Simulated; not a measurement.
**A rate constant, worked out**

An elementary step of CH$_{5}$BO$_{2}$, closed shell (CH₅BO₂ ([CH3][O][BH][OH]) → CH₄O ([CH3][OH]) + BHO ([BH][O]) (still joined by a long B–O bond); B–O, O–H broken or loosened, O–H formed or tightened). The start structure is the reactant molecule, and the electronic barrier above it is 2.281 eV by CCSD(T) at an estimated basis limit (MP2 extrapolated from triple and quadruple zeta, plus CCSD(T) − MP2 in triple zeta). Basis: def2-TZVPP and def2-QZVPP; cores frozen in the correlated methods. Extrapolation: Hartree–Fock as exp(−7.88 √X), correlation as X^−2.97. Harmonic wavenumbers at PBE0-D4/def2-TZVP, in cm⁻¹:

Start: 111, 177, 287, 497, 619, 919, 937, 1058, 1154, 1180, 1190, 1288, 1427, 1491, 1498, 1513, 2615, 3038, 3117, 3120, 3857.

Saddle: 1304i, 132, 148, 279, 702, 731, 854, 1003, 1081, 1138, 1191, 1281, 1467, 1492, 1498, 1585, 2193, 2699, 3057, 3144, 3168.

Work out the transition-state-theory rate constant at 300 K from these numbers alone (harmonic vibrations; rotation, path degeneracy and anharmonicity left out), and the Wigner tunnelling factor. Use 1 cm⁻¹ = 1.2398 × 10⁻⁴ eV and k_B = 8.617 × 10⁻⁵ eV/K.

Zero-point energies, half the sums: start 31093/2 cm⁻¹ = 1.9275 eV; saddle, real modes only, 28843/2 cm⁻¹ = 1.7880 eV.
Barrier with zero-point energy: 2.281 + 1.7880 − 1.9275 = 2.1415 eV.
k_BT = 0.02585 eV, so the barrier is 82.84 k_BT.
Vibrational partition functions from the zero-point level, ln q = −Σ ln(1 − exp(−hν/k_BT)): start 1.930, saddle 1.847.
k = (k_BT/h) exp(ln q‡ − ln q) exp(−E0/k_BT), with log₁₀(k_BT/h in s⁻¹) = 12.80: log₁₀ k = 12.80 + (-0.083 − 82.84)/2.3026 = -23.21, so k ≈ 6 × 10^(-24) s⁻¹.
Wigner factor: 1 + (hν‡/k_BT)²/24 = 1 + (6.25)²/24 = 2.63, too large for this simple formula to be trusted. A change of 1 kcal/mol (0.043 eV) in the barrier would change k by a factor of 5.4 at this temperature.

The T1 diagnostic stays at or below 0.017.

Labels in which every atom is bracketed show which atoms are joined, not bond orders.

For scale, one of the runs: CCSD(T)/def2-TZVPP, 194 basis functions, launched by `dft run in.yaml --threads 2 --pin off --events-out ev --progress --plain --max-ram 4352MiB`. Hardware: 2 CPU threads of an Intel Xeon Platinum 8175M, shared host. Wall time 48 s; peak host memory 2.4 GiB.
